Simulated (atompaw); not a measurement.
## Pseudopotential generation for As (Z = 33): PAW (atompaw), PBE, scalar-relativistic.

Input for atompaw 4.2.0.5:

```
As 33
GGA-PBE scalarrelativistic loggrid 1500 logderivrange -3 5 201
4 4 3 0 0 0
4 1 3
0 0 0
c
c
c
v
c
c
v
c
1
2.10 1.95 1.45 1.45
y
-0.7
n
y
2.65
n
modrrkj vanderbiltortho besselshape
2 0.5 ultrasoft
1.15
2.10
2.10
2.10
PWSCFOUT
UPFDX 0.0125d0 UPFXMIN -7.d0 UPFZMESH 33.d0
END
```

Command:

```bash
atompaw < As.input > As.log
```

Resulting log (summary file):

```
[... start of the log left out ...]
   4  1      3.0000000E+00 -3.8182663E-01

 Total energy
   Total                    :    -4521.61307781481446
   Valence                  :     -175.64530392126750

 PAW parameters:
       lmax =            1
         rc =    2.1039191165506512
        irc =         1069
   rc_shape =    1.9499866293751995
    rc_vloc =    1.4511256307929303
    rc_core =    1.4511256307929303
   Vloc: Non norm-conserving form with l= 2;e=   5.0000E-01
   Projector type: modified RKKJ projectors + Vanderbilt ortho.
   Bessel compensation charge shape zeroed at   1.9500E+00

 Number of basis functions     4
 No.   n  nodes  l      Energy         Cp coeff         Occ
  1    4    3    0   -0.1065307E+01  0.9604126E+00  0.2000000E+01
  2  999    4    0   -0.7000000E+00  0.5475800E-01  0.0000000E+00
  3    4    2    1   -0.3818266E+00  0.7337660E+02  0.3000000E+01
  4  999    3    1    0.2650000E+01  0.9879608E-01  0.0000000E+00

 Eigenvalues of overlap operator (in the basis of projectors):
    1       -1.79190843E+00
    2        9.49343475E-03
    3        9.48385342E+00
    4        2.64475177E+03

The overlap operator has at least one negative eigenvalue!
It might be not positive definite...
Program is stopping.
This probably means that your projectors are too similar
or that your PAW basis is incomplete.
Advice: try to change your input parameters (f.i. : reference energies).
```

The run stopped because the overlap operator built from these waves and projectors is not positive definite.

The run took about 7.4 s on one core of a shared server CPU.
